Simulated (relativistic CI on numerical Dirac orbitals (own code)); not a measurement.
**O³⁺ to Lv³⁺: a trend down a group**

These numbers are calculated, not measured: Dirac-Coulomb-Breit CI, orbitals from a KLI potential per configuration, a model potential for QED, valence Slater integrals scaled by 0.85 (own radial code, finite nucleus).

Each species is treated in one configuration, given outside its closed core. Radial values are for the open shell of highest l, unscaled and averaged over j; ζ includes the Breit term. Labels give the leading LS character, summed over repeated terms.

| Ion | Configuration | Its lowest level | LS weight (%) | g_J | g√(J(J+1)) | ζ (cm⁻¹) | Next level | E (cm⁻¹) |
| --- | --- | --- | --- | --- | --- | --- | --- | --- |
| O³⁺ | 2p | ²P°1/2 | 100 | 0.666 | 0.58 | 261.2 | ²P°3/2 | 393.19 |
| S³⁺ | 3p | ²P°1/2 | 100 | 0.666 | 0.58 | 640.1 | ²P°3/2 | 962.76 |
| Se³⁺ | 4p | ²P°1/2 | 100 | 0.666 | 0.58 | 2901 | ²P°3/2 | 4360.9 |
| Te³⁺ | 5p | ²P°1/2 | 100 | 0.666 | 0.58 | 6150 | ²P°3/2 | 9240.1 |
| Po³⁺ | 6p | ²P°1/2 | 100 | 0.666 | 0.58 | 19110 | ²P°3/2 | 28674 |
| Lv³⁺ | 7p | ? | ? | ? | ? | ? | ? | ? |

Fill in the row of Lv³⁺.

Its lowest level ²P°1/2; LS weight (%) 100; g_J 0.665; g√(J(J+1)) 0.58; ζ (cm⁻¹) 52370; Next level ²P°3/2; E (cm⁻¹) 78487.

With one configuration, terms of near-neutral atoms and ions can be 10 to 25 % off, and close levels can change places.

Run times: 6 timed runs behind this needed 0.05 to 0.21 s of wall time each (median 0.09 s), on one thread (processor not recorded).
